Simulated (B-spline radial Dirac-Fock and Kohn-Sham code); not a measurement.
Electron momentum distribution of Es⁹¹⁺: Compton profiles

System: Es⁹¹⁺ in the configuration [He] 2s2 2p4.

These are calculated numbers from an atomic code on a B-spline grid; the model is the impulse approximation on relativistic Hartree-Fock (Dirac-Fock) wave functions, averaged over the configuration. pz is in atomic units of momentum; subshell profiles are per electron, for a selection of subshells; open shells are spread over both j values by their weights.

| pz | J total | J 2s1/2 | J 2p1/2 | J 2p3/2 |
| --- | --- | --- | --- | --- |
| 0 | 0.1101 | 0.0232 | 0.0110 | 0.0135 |
| 1.6 | 0.1099 | 0.0230 | 0.0110 | 0.0135 |
| 1.8 | 0.1098 | 0.0230 | 0.0110 | 0.0135 |
| 2 | 0.1097 | 0.0229 | 0.0110 | 0.0135 |
| 2.5 | 0.1095 | 0.0228 | 0.0110 | 0.0135 |
| 3 | 0.1092 | 0.0227 | 0.0110 | 0.0135 |
| 4 | 0.1084 | 0.0223 | 0.0110 | 0.0135 |
| 5 | 0.1075 | 0.0219 | 0.0110 | 0.0135 |
| 7 | 0.1050 | 0.0207 | 0.0110 | 0.0135 |
| 10 | 0.09991 | 0.0185 | 0.0109 | 0.0133 |
| 15 | 0.08866 | 0.0141 | 0.0106 | 0.0127 |
| 20 | 0.07551 | 0.00973 | 0.0100 | 0.0115 |
| 30 | 0.05025 | 0.00368 | 0.00793 | 0.00804 |
| 40 | 0.03212 | 0.00125 | 0.00554 | 0.00477 |
| 60 | 0.01454 | 0.000569 | 0.00225 | 0.00137 |
| 100 | 0.004661 | 0.000396 | 0.000379 | 0.000125 |

J(0) = 0.1101. The 2s1/2 subshell gives the largest part, 42 %.

Mean momentum ⟨p⟩ by subshell (a.u.): 1s1/2 130, 2s1/2 47.1, 2p1/2 60.3, 2p3/2 46.4.
